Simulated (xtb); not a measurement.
xtb input (GFN2-xTB):

```bash
xtb mol.xyz --gfn 2 --ohess tight --chrg 0 --uhf 1
```
mol.xyz:
```
12

C     -1.72873583    -0.09140532    -0.04097810
C     -0.30655408     0.44196145    -0.09684088
C      0.74409650    -0.57742213     0.32122005
C      2.12485348    -0.01159760     0.25075349
O      2.44481075     1.08174388    -0.13082396
H     -1.89086250    -0.99139884    -0.65343184
H     -2.48276122     0.63111302    -0.31290159
H     -1.97823902    -0.42255334     1.01488610
H     -0.29393020     1.35589349     0.54390129
H     -0.11682700     0.74383406    -1.14904645
H      0.66549374    -1.48742861    -0.27058029
H      2.94030007    -0.70487381     0.52401613
```

Output:

```
           -------------------------------------------------
          |                Calculation Setup                |
           -------------------------------------------------

           -------------------------------------------------
          |                 G F N 2 - x T B                 |
           -------------------------------------------------

        Reference                      10.1021/acs.jctc.8b01176
      * Hamiltonian:
        H0-scaling (s, p, d)           1.850000    2.230000    2.230000
        zeta-weighting                 0.500000
      * Dispersion:
        s8                             2.700000
        a1                             0.520000
        a2                             5.000000
        s9                             5.000000
      * Repulsion:
        kExp                           1.500000    1.000000
        rExp                           1.000000
      * Coulomb:
        alpha                          2.000000
        third order                    shell-resolved
        anisotropic                    true
        a3                             3.000000
        a5                             4.000000
        cn-shift                       1.200000
        cn-exp                         4.000000
        max-rad                        5.000000

          ...................................................
          :                      SETUP                      :
          :.................................................:
          :  # basis functions                  27          :
          :  # atomic orbitals                  27          :
          :  # shells                           17          :
          :  # electrons                        29          :
          :  max. iterations                   250          :
          :  Hamiltonian                  GFN2-xTB          :
          :  restarted?                      false          :
          :  GBSA solvation                  false          :
          :  PC potential                    false          :
          :  electronic temp.          300.0000000     K    :
          :  accuracy                    1.0000000          :
          :  -> integral cutoff          0.2500000E+02      :
          :  -> integral neglect         0.1000000E-07      :
          :  -> SCF convergence          0.1000000E-05 Eh   :
          :  -> wf. convergence          0.1000000E-03 e    :
          :  Broyden damping             0.4000000          :
          :  net charge                          0          :
          :  unpaired electrons                  1          :
          ...................................................

 iter      E             dE          RMSdq      gap      omega  full diag
   1    -16.2388204 -0.162388E+02  0.448E+00    4.03       0.0  T
   2    -16.2722600 -0.334396E-01  0.218E+00    3.66       1.0  T
   3    -16.2736524 -0.139235E-02  0.151E+00    3.65       1.0  T
   4    -16.2779792 -0.432683E-02  0.251E-01    3.66       1.0  T
   5    -16.2783226 -0.343455E-03  0.155E-01    3.57       1.0  T
   6    -16.2784948 -0.172169E-03  0.536E-02    3.63       1.0  T
[...]
     2   6 C       10   1 H                                       1.1002899
     3   6 C       11   1 H                                       1.0787816 (min)

 * 3 distinct bonds (by element types)

   Z      Z             #   av. dist./Å        max./Å        min./Å
   1 H    6 C           6     1.0895556     1.1002899     1.0787816
   6 C    6 C           3     1.4700372     1.5223906     1.4158798
   6 C    8 O           1     1.2279665     1.2279665     1.2279665

           -------------------------------------------------
          |               Frequency Printout                |
           -------------------------------------------------
 projected vibrational frequencies (cm⁻¹)
eigval :       -0.00    -0.00    -0.00     0.00     0.00     0.00
eigval :       31.81   182.58   200.32   265.47   354.63   567.95
eigval :      691.70   764.91   871.65   931.04  1011.83  1077.49
eigval :     1093.54  1173.02  1183.62  1269.98  1377.67  1397.41
eigval :     1409.90  1417.90  1497.28  1499.03  1577.69  2781.20
eigval :     2860.24  2939.32  3037.05  3041.60  3049.37  3093.24
 reduced masses (amu)
   1: 10.44   2: 12.69   3: 11.63   4: 12.43   5: 11.41   6:  8.03   7:  8.28   8: 10.64
   9:  3.29  10:  7.35  11:  9.54  12:  2.88  13: 10.57  14:  4.34  15:  5.37  16:  6.53
  17:  3.43  18:  5.67  19:  8.84  20:  5.31  21:  3.43  22:  5.26  23:  3.18  24:  7.64
  25:  2.81  26:  3.75  27:  1.56  28:  1.59  29: 13.30  30:  1.68  31:  1.81  32:  1.62
  33:  1.90  34:  1.75  35:  1.51  36:  1.83
 IR intensities (km·mol⁻¹)
   1:  0.65   2:  2.10   3:  1.25   4:  2.68   5:  0.76   6:  2.14   7:  6.24   8:  7.58
   9:  2.02  10:  6.45  11:  3.28  12: 20.44  13: 14.91  14: 24.60  15:  1.59  16: 22.53
  17:  2.91  18:  1.77  19:  4.84  20:  3.03  21:  2.08  22:  2.94  23: 16.11  24:  7.33
  25: 11.60  26: 19.48  27:  4.54  28:  4.20  29:184.50  30:155.55  31:  3.47  32:  4.87
  33: 29.93  34: 23.48  35: 21.94  36: 21.55
 Raman intensities (Ä⁴*amu⁻¹)
   1:  0.00   2:  0.00   3:  0.00   4:  0.00   5:  0.00   6:  0.00   7:  0.00   8:  0.00
   9:  0.00  10:  0.00  11:  0.00  12:  0.00  13:  0.00  14:  0.00  15:  0.00  16:  0.00
  17:  0.00  18:  0.00  19:  0.00  20:  0.00  21:  0.00  22:  0.00  23:  0.00  24:  0.00
  25:  0.00  26:  0.00  27:  0.00  28:  0.00  29:  0.00  30:  0.00  31:  0.00  32:  0.00
  33:  0.00  34:  0.00  35:  0.00  36:  0.00
 output can be read by thermo (or use thermo option).
Molecule has no symmetry elements
It seems to be the C1 point group
 writing <g98.out> molden fake output.
 recommended (thermochemical) frequency scaling factor: 1.0
           -------------------------------------------------
          |             Thermodynamic Functions             |
           -------------------------------------------------

c1  symmetry found (for desy threshold:  0.10E+00) used in thermo

          ...................................................
          :                      SETUP                      :
          :.................................................:
          :  # frequencies                          30      :
          :  # imaginary freq.                       0      :
          :  linear?                             false      :
          :  only rotor calc.                    false      :
          :  symmetry                               c1      :
          :  rotational number                       1      :
          :  scaling factor                  1.0000000      :
          :  rotor cutoff                   50.0000000 cm⁻¹ :
          :  imag. cutoff                  -20.0000000 cm⁻¹ :
          :.................................................:

    mode    ω/cm⁻¹     T·S(HO)/kcal·mol⁻¹    T·S(FR)/kcal·mol⁻¹   T·S(vib)
   ------------------------------------------------------------------------
       1     31.81    -1.70333 ( 14.08%)    -1.18942 ( 85.92%)    -1.26179
       2    182.58    -0.68632 ( 99.44%)    -0.67269 (  0.56%)    -0.68624
       3    200.32    -0.63511 ( 99.61%)    -0.64523 (  0.39%)    -0.63515
       4    265.47    -0.48465 ( 99.87%)    -0.56185 (  0.13%)    -0.48475
   ------------------------------------------------------------------------

   temp. (K)  partition function   enthalpy   heat capacity  entropy
                                   cal/mol     cal/K/mol   cal/K/mol   J/K/mol
 298.15  VIB   39.5                 2206.286     13.969     13.225
         ROT  0.855E+05              888.752      2.981     25.550
         INT  0.338E+07             3095.039     16.950     38.774
         TR   0.580E+27             1481.254      4.968     38.684
         TOT                        4576.2926    21.9177    77.4580   324.0845

       T/K    H(0)-H(T)+PV         H(T)/Eh          T*S/Eh         G(T)/Eh
   ------------------------------------------------------------------------
    298.15    0.729279E-02    0.104458E+00    0.368028E-01    0.676548E-01
   ------------------------------------------------------------------------

         :::::::::::::::::::::::::::::::::::::::::::::::::::::
         ::                  THERMODYNAMIC                  ::
         :::::::::::::::::::::::::::::::::::::::::::::::::::::
         :: total free energy         -16.046598092686 Eh   ::
         ::.................................................::
         :: total energy              -16.114252935833 Eh   ::
         :: zero point energy           0.097164874813 Eh   ::
         :: G(RRHO) w/o ZPVE           -0.029510031667 Eh   ::
         :: G(RRHO) contrib.            0.067654843146 Eh   ::
         :::::::::::::::::::::::::::::::::::::::::::::::::::::

optimized geometry written to: xtbopt.xyz

           -------------------------------------------------
          | TOTAL ENERGY              -16.114252935833 Eh   |
          | TOTAL ENTHALPY            -16.009795274505 Eh   |
          | TOTAL FREE ENERGY         -16.046598092686 Eh   |
          | GRADIENT NORM               0.000569865659 Eh/α |
          | HOMO-LUMO GAP               4.445082178298 eV   |
           -------------------------------------------------

------------------------------------------------------------------------
------------------------------------------------------------------------
 total:
 SCF:
 ANC optimizer:
Note: The following floating-point exceptions are signalling: IEEE_UNDERFLOW_FLAG IEEE_DENORMAL
normal termination of xtb
 analytical hessian:
```
